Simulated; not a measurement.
```xyz
12

C    -1.841    1.323   -0.555
O    -0.748    0.538   -0.226
Zr    0.766   -0.550    0.231
O     2.176   -0.237   -1.053
O     1.371   -0.075    2.003
O     0.239   -2.409    0.191
H    -1.611    1.970   -1.410
H    -2.129    1.960    0.288
H    -2.701    0.698   -0.822
H     2.749   -0.274   -1.812
H     1.809    0.332    2.743
H    -0.080   -3.275    0.420
```

Charge 0, multiplicity 1. Zr takes the def2 core potential.

Problem. List the PBE0/def2-TZVPP orbital energies in eV. (An estimate is asked.)

Solution. The program gave: Occupied: -522.12, -521.90, -521.90, -521.90, -279.14, -58.43, -35.05, -35.02, -35.02, -27.18, -26.49, -26.21, -26.21, -18.45, -13.60, -13.48, -13.48, -12.68, -12.34, -12.34, -9.60, -9.60, -9.03, -8.84, -8.84, -8.52, -7.89, -7.89. Lowest empty: -0.03, 0.78, 0.78, 0.93, 0.99, 0.99, 1.36, 1.37.
